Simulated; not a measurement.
A structure relaxed at PBE0-D4/def2-TZVP, charge 0, multiplicity 1:

```tsv
atom	x (Å)	y (Å)	z (Å)
C1	-1.103	1.714	-0.156
C2	-0.755	0.846	0.789
Si3	0.990	0.379	1.175
Cl4	2.271	1.578	0.114
S5	1.358	-1.687	0.762
Si6	0.153	-1.986	-0.963
Cl7	0.701	-0.790	-2.536
H8	-2.143	1.953	-0.358
H9	-0.362	2.218	-0.768
H10	-1.535	0.358	1.372
H11	1.321	0.532	2.608
H12	-1.274	-1.720	-0.690
H13	0.378	-3.396	-1.348
```

Q: Give its formula and SMILES.

A: C2H6Cl2SSi2, `C=C[SiH](Cl)S[SiH2]Cl`.

Q: Point group (tolerance 0.08 Å, 0.16 Å for H)?

A: C1.

Q: Summarise the bond lengths by kind.

A: 1 × C–C 1.329 Å; 3 × C–H 1.085 to 1.089 Å; 1 × C–Si 1.846 Å; 2 × Cl–Si 2.051 Å; 2 × S–Si 2.125 to 2.138 Å; 3 × H–Si 1.477 to 1.479 Å.

Computed with an electronic-structure code.

Wall time of a run on this molecule (13 atoms): PBE0-D4/def2-TZVP relaxation, 25 s. It ran on one NVIDIA H100 GPU, with 2 threads of AMD EPYC 7R13. The host and GPU were shared, and the program was a development build.
